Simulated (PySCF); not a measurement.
## BLYP on Po⁺ (polonium, charge +1)

Configuration: [Xe] 4f14 5d10 6s2 6p3, high-spin 4S determinant. Calculation: PySCF 2.14, in aug-cc-pVQZ-PP with ECP60MDF (7s7p5d3f2g, 92 functions); scalar relativity through the core potential.

```json
{
  "Total energy": "-237.4529 hartree",
  "One-electron energy": "-405.1215 hartree",
  "Hartree (Coulomb) energy": "185.6804 hartree",
  "Exchange-correlation energy": "-18.0119 hartree",
  "⟨S²⟩": "3.7507",
  "⟨L²⟩": "0.000",
  "Sum of ⟨r⟩": "31.11 bohr",
  "Sum of ⟨r²⟩": "55.61 bohr²"
}
```

| shell | electrons | mean orbital energy (eV) | rms radius, mean of both spins (bohr) |
| --- | --- | --- | --- |
| 5s α | 1 | -180.00 | 0.868 |
| 5s β | 1 | -179.76 | 0.868 |
| 5p α | 3 | -115.63 | 0.985 |
| 5p β | 3 | -115.42 | 0.985 |
| 5d α | 5 | -41.442 | 1.26 |
| 5d β | 5 | -41.069 | 1.26 |
| 6s α | 1 | -25.271 | 2.15 |
| 6s β | 1 | -23.780 | 2.15 |
| 6p α | 3 | -13.494 | 2.77 |

Energies and moments cover only the electrons outside the core potential. Spin-orbit coupling, which splits the p, d and f shells strongly at this Z, is absent. Spin-orbit coupling is strong in this species (close to jj coupling), so the high-spin LS determinant is a model state, not a physical level.
